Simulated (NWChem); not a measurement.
Species: CH₈BN; SMILES of its parts BC.N

```xyz
11

B      0.7015    -0.0777     0.0000
H      1.3812     0.0424    -1.0181
H      1.3812     0.0424     1.0181
C     -0.2746    -1.3592     0.0000
H      0.3288    -2.2818     0.0000
H     -0.9278    -1.4225    -0.8907
H     -0.9278    -1.4225     0.8907
N     -0.2460     1.2688     0.0000
H     -0.8486     1.2944    -0.8243
H      0.3234     2.1152     0.0000
H     -0.8486     1.2944     0.8243
```
Atoms are numbered in this order, from 1.

Structure relaxed at the PBE0/def2-SVP level.

Symmetry labels are those of Cs in the frame above (b1 and b2, or b-type labels, depend on it).

### Question
List the 4 lowest vertical singlet excitations from BHandHLYP/6-31+G* (spherical d), TDA (NWChem).

### Answer
```tsv
state	energy (eV)	oscillator strength	symmetry	leading excitation (squared amplitude)
S1	6.32	0.007	a"	HOMO → LUMO (0.97)
S2	6.72	0.005	a'	HOMO−1 → LUMO (0.98)
S3	7.56	0.005	a"	HOMO → LUMO+1 (0.95)
S4	7.84	0.120	a'	HOMO−1 → LUMO+1 (0.88)
```
